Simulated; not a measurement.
Species: Rf IV. Configuration: [Rn] 5f14 7s1. Calculated with a radial shooting solver on a logarithmic mesh with Libxc functionals: Dirac Kohn-Sham, exchange-only LDA, spin-unpolarised, spherical densities, point nucleus.

Radial electron density D(r) = 4 pi r^2 rho(r):

r (bohr)  D(r) (e/bohr)
0.00167           80.79
0.001959          93.59
0.002281          106.6
0.002655          120.1
0.003116          134.3
0.003628          147.1
0.004257          159.0
0.004956          168.0
0.005769          173.8
0.00677           175.9
0.007882          173.9
0.009249          168.2
0.01077           160.8
0.01254           153.9
0.01471           150.1
0.01713           152.4
0.0201            162.4
0.0234            177.4
0.02724           193.7
0.03196           205.5
0.03721           206.2
0.04367           195.3
0.05083           179.9
0.05918           170.2
0.06945           175.0
0.08085           191.6
0.09412           206.0
0.1104            201.7
0.1286            176.9
0.1509            147.6
0.1757            138.1
0.2045            148.4
0.24              157.6
0.2794            143.2
0.3278            107.0
0.3817            74.92
0.4443            60.36
0.5214            58.91
0.607             57.43
0.7123            49.53
0.8293            38.95
0.9654            29.27
1.133             21.07
1.319             14.63
1.548             9.073
1.802             5.201
2.098             2.762
2.462             1.386
2.866            0.7299
3.363            0.3571
3.915            0.1562
4.558           0.05374
5.348           0.01248
6.226          0.002132
7.307         0.0002092

D(r) has 5 maxima, at r = 0.00677, 0.0349, 0.0995, 0.238, 0.538 bohr, and minima at 0.0151, 0.0611, 0.173, 0.493 bohr, inside which lie 2.16, 10.67, 30.34, 64.23 electrons.

Timing: the calculation behind this took 0.33 s (wall time) on one thread (processor not recorded).
